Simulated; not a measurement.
Reactions of CH5FSiZn, SMILES `C[SiH2][Zn][F]`.

Program: an electronic-structure code. Geometries: PBE0-D4/def2-TZVP. ΔE: electronic, gas phase. CCSD(T)/CBS adds triple-zeta CCSD(T) − MP2 to the extrapolated MP2 energy (def2 sets, frozen cores). This one scheme is used for every species, atoms too. For atomizations the MP2-based limit and the directly extrapolated one differ by several kJ/mol either way, and by 10 to 25 for some Ge, Se and Sn compounds, so smaller differences from it don't rank the levels. DFT in def2-TZVPP. No spin–orbit coupling; open shells (•) take unrestricted orbitals. Spin–orbit coupling would lower the free atoms: a little for C, F, Si. For Ge outer-core shells are correlated without core-valence functions, so the limit isn't a true one: a few kJ/mol of doubt a bond, and 10 to 20 or more in all where bonds break to atoms. Scalar relativity is left out up to krypton. Each species was taken in one conformer, which may not be the lowest.

| reaction | CCSD/CBS(def2) (eV) | PBE-D4 (eV) | HF/CBS(def2) (eV) | CCSD(T)/CBS(def2) (eV) |
| --- | --- | --- | --- | --- |
| `C[SiH2][Zn][F]` → `C[SiH](F)[ZnH]` | -0.23 | -0.20 | -0.32 | -0.21 |
| `C[SiH2][Zn][F]` + `C#CC#CC` → `CC#C[SiH2]C` + `C#[C][Zn][F]` | -0.53 | -0.06 | -0.72 | -0.50 |
| `C[SiH2][Zn][F]` + `COCSS` → `C[SiH2]CSS` + `C[O][Zn][F]` | -0.50 | -0.21 | -0.53 | -0.49 |
| `C[SiH2][Zn][F]` + `BOCCO` → `BOC[SiH2]C` + `O[CH2][Zn][F]` | 0.65 | 0.59 | 0.77 | 0.63 |
| `C[SiH2][Zn][F]` + `C[SiH2]C(C)S` → `C[CH](S)[Zn][F]` + `C[SiH2][SiH2]C` | 0.60 | 0.53 | 0.63 | 0.59 |
| `C[SiH2][Zn][F]` + `N[SiH3]` → `C[SiH2]N[SiH3]` + `[F][ZnH]` | -0.35 | -0.18 | -0.48 | -0.34 |
| `C[SiH2][Zn][F]` + `C[CH2][Ge][NH2]` → `C[SiH2][Zn][NH2]` + `C[CH2][Ge][F]` | 0.41 | 0.35 | 0.40 | 0.41 |
| `C[SiH2][Zn][F]` + NH₃ → `C[SiH2][Zn][NH2]` + H–F | 0.79 | 0.78 | 1.00 | 0.76 |
| `C[SiH2][Zn][F]` + dimethylamine → `C[N](C)[Zn][F]` + `C[SiH3]` | 0.38 | 0.52 | 0.34 | 0.37 |
| `C[SiH2][Zn][F]` → C• + F• + 5 H• + Si• + Zn (atom) | 28.98 | 29.43 | 22.05 | 29.32 |

Largest T1 diagnostic: 0.018, for `[F][ZnH]`.

Wall times of runs on species here (2 to 15 atoms): PBE-D4/def2-TZVPP single point (25 runs), 0.2 to 8 s each on 2 to 4 threads, plus one NVIDIA H100 GPU for one of the runs; PBE0-D4/def2-TZVP vibrational analysis (17 runs), 1.2 s to 4.9 min each on 2 to 4 threads. They ran on various AMD EPYC, Arm Neoverse and Intel Xeon processors (where recorded). Some hosts and some GPUs were shared, so the times are rough. The program was a development build.
